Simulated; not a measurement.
The numbers below are computed, except where a source is named.
Ionisation ladder of platinum, from Pt I to Pt IX. Each ion is in the ground configuration listed by NIST, and IE = E(next ion) - E(this ion). Code: a radial shooting solver on a logarithmic mesh with Libxc functionals. Model: scalar-relativistic Kohn-Sham, PBE, spin-polarised, spherical densities, finite nucleus; open shells are filled with parallel spins first (spin-orbit coupling, left out, can overturn this in heavy ions); Fermi nuclear charge, rms radius 5.427 fm.

Pt I: configuration [Xe] 4f14 5d9 6s1; IE, Delta-SCF (eV) 9.508; -e(HOMO) (eV) 5.622; HOMO 5d down; <r> HOMO (bohr) 1.69; IE, NIST (eV) 8.959; kind exp.; error (eV) +0.549
Pt II: configuration [Xe] 4f14 5d9; IE, Delta-SCF (eV) 19.442; -e(HOMO) (eV) 13.981; HOMO 5d down; <r> HOMO (bohr) 1.65; IE, NIST (eV) 18.6; kind exp.; error (eV) +0.882
Pt III: configuration [Xe] 4f14 5d8; IE, Delta-SCF (eV) 31.223; -e(HOMO) (eV) 25.136; HOMO 5d down; <r> HOMO (bohr) 1.56; IE, NIST (eV) 29; kind theory; error (eV) +2.223
Pt IV: configuration [Xe] 4f14 5d7; IE, Delta-SCF (eV) 44.075; -e(HOMO) (eV) 37.499; HOMO 5d down; <r> HOMO (bohr) 1.49; IE, NIST (eV) 43; kind theory; error (eV) +1.075
Pt V: configuration [Xe] 4f14 5d6; IE, Delta-SCF (eV) 57.784; -e(HOMO) (eV) 50.816; HOMO 5d down; <r> HOMO (bohr) 1.44; IE, NIST (eV) 56; kind theory; error (eV) +1.784
Pt VI: configuration [Xe] 4f14 5d5; IE, Delta-SCF (eV) 77.077; -e(HOMO) (eV) 69.395; HOMO 5d up; <r> HOMO (bohr) 1.38; IE, NIST (eV) 75; kind theory; error (eV) +2.077
Pt VII: configuration [Xe] 4f14 5d4; IE, Delta-SCF (eV) 92.923; -e(HOMO) (eV) 84.922; HOMO 5d up; <r> HOMO (bohr) 1.34; IE, NIST (eV) 91; kind theory; error (eV) +1.923
Pt VIII: configuration [Xe] 4f14 5d3; IE, Delta-SCF (eV) 109.37; -e(HOMO) (eV) 101.09; HOMO 5d up; <r> HOMO (bohr) 1.30; IE, NIST (eV) 109; kind theory; error (eV) +0.4
Pt IX: configuration [Xe] 4f14 5d2; IE, Delta-SCF (eV) 126.33; -e(HOMO) (eV) 117.81; HOMO 5d up; <r> HOMO (bohr) 1.27; IE, NIST (eV) 126; kind theory; error (eV) +0.3

Reference values: NIST Atomic Spectra Database (exp. = measured, semi-emp. = semi-empirical, theory = theoretical value adopted there). Errors are taken from the NIST values before rounding. The ionisation energy per charge of the ion left behind rises most, in proportion, at Pt VI ([Xe] 4f14 5d5), from 11.557 to 12.846 eV. Open shells are spherical and high-spin; term and fine-structure splittings are not resolved. Spin-orbit splitting is averaged out at the scalar-relativistic level.

Cost: 10 timed runs behind this took 0.36 to 5.6 s of wall time each (median 0.37 s), on one thread (processor not recorded).
